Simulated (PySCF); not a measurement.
Members of one series of related molecules.

All values: B3LYP/def2-SVPD (PySCF) at GFN2-xTB geometries, gas phase, one conformer each. Core orbitals are frozen in the response; Δα² is half the sum of the squared differences of the principal polarisabilities.

Question: Rank by dipole moment, highest first.
A. `C[Si@]1(Cl)CC=C1C#N`
B. `[CH2:1]=[C:2]([C:3]#[N:4])[Si:5]([CH3:6])([CH3:7])[F:8]` with C1–C2–Si5–C6 116°
C. `[CH2:1]=[C:2]([C:3]#[N:4])[SiH:5]([CH3:6])[CH3:7]` with C1–C2–Si5–C6 120°

Answer: A (4.98 D), C (3.75 D), B (2.42 D).

All values together:

| SMILES | change | formula | μ (D) | HOMO (eV) | LUMO (eV) | α (Å³) | Δα (Å³) | electrons | α per electron (Å³) |
| --- | --- | --- | --- | --- | --- | --- | --- | --- | --- |
| C=C(C#N)[Si](C)(C)Cl | parent | C5H8ClNSi | 2.46 | -8.12 | -2.00 | 15.16 | 4.23 | 76 | 0.199 |
| C=C(C#N)[SiH](C)C | terminal Cl group replaced by H | C5H9NSi | 3.75 | -7.95 | -1.84 | 13.48 | 3.15 | 60 | 0.225 |
| C=C(C#N)[Si](C)(C)F | Cl replaced by F | C5H8FNSi | 2.42 | -8.12 | -2.00 | 13.10 | 2.85 | 68 | 0.193 |
| C[Si@]1(Cl)CC=C1C#N | ring closed by a new C-C bond | C5H6ClNSi | 4.98 | -7.81 | -1.84 | 14.92 | 4.15 | 74 | 0.202 |
| C=C(C#N)[Si@](C)([SiH3])Cl | C replaced by Si | C4H8ClNSi2 | 2.44 | -8.02 | -2.11 | 17.94 | 3.46 | 84 | 0.214 |

Conformers: `[CH2:1]=[C:2]([C:3]#[N:4])[Si:5]([CH3:6])([CH3:7])[Cl:8]` with C1–C2–Si5–C6 117°; `[CH2:1]=[C:2]([C:3]#[N:4])[SiH:5]([CH3:6])[CH3:7]` with C1–C2–Si5–C6 120°; `[CH2:1]=[C:2]([C:3]#[N:4])[Si:5]([CH3:6])([CH3:7])[F:8]` with C1–C2–Si5–C6 116°; `[CH2:1]=[C:2]([C:3]#[N:4])[Si@:5]([CH3:6])([SiH3:7])[Cl:8]` with C1–C2–Si5–C6 -124°.

Question: Give the shifts from the parent, `C=C(C#N)[Si](C)(C)Cl`.

Answer: 
```tsv
SMILES	change in μ (D)	change in HOMO (eV)	change in LUMO (eV)	change in mean α (Å³)
C=C(C#N)[SiH](C)C	+1.29	+0.17	+0.16	-1.68
C=C(C#N)[Si](C)(C)F	-0.04	0.00	0.00	-2.06
C[Si@]1(Cl)CC=C1C#N	+2.52	+0.31	+0.16	-0.24
C=C(C#N)[Si@](C)([SiH3])Cl	-0.02	+0.10	-0.11	+2.78
```

Run times: 5 timed runs behind this (TDDFT B3LYP/def2-SVPD; inputs of 14 to 16 atoms) needed 67 s to 1.8 min of wall time each (median 91 s), on one thread of Arm Neoverse N1 or Intel Xeon at 2.7 GHz. The hosts were shared with other jobs.
